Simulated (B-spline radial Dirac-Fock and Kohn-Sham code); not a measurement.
**X-ray scattering factor of Am⁷⁸⁺**

System: americium as Am⁷⁸⁺, configuration [Ne] 3s2 3p5.

These are calculated numbers from a radial B-spline solver; the model is Dirac-Fock densities. f₀ is the Fourier transform of the spherical electron density, S the Waller-Hartree incoherent function, and s = sin θ/λ.

| s (Å⁻¹) | f₀ | S |
| --- | --- | --- |
| 0 | 17.000 | 0.000 |
| 0.03 | 16.999 | 0.001 |
| 0.04 | 16.998 | 0.002 |
| 0.05 | 16.997 | 0.004 |
| 0.06 | 16.995 | 0.005 |
| 0.07 | 16.994 | 0.007 |
| 0.09 | 16.990 | 0.012 |
| 0.11 | 16.985 | 0.018 |
| 0.14 | 16.975 | 0.029 |
| 0.18 | 16.959 | 0.047 |
| 0.22 | 16.939 | 0.070 |
| 0.27 | 16.909 | 0.106 |
| 0.34 | 16.856 | 0.167 |
| 0.42 | 16.781 | 0.253 |
| 0.52 | 16.666 | 0.385 |
| 0.65 | 16.483 | 0.592 |
| 0.8 | 16.227 | 0.878 |
| 1 | 15.818 | 1.326 |
| 1.24 | 15.240 | 1.939 |
| 1.54 | 14.414 | 2.779 |
| 1.91 | 13.299 | 3.851 |
| 2.38 | 11.845 | 5.163 |
| 2.95 | 10.199 | 6.572 |

f₀ starts at the number of electrons, 17. The sum of ⟨r²⟩ over the electrons is 0.1703 bohr².
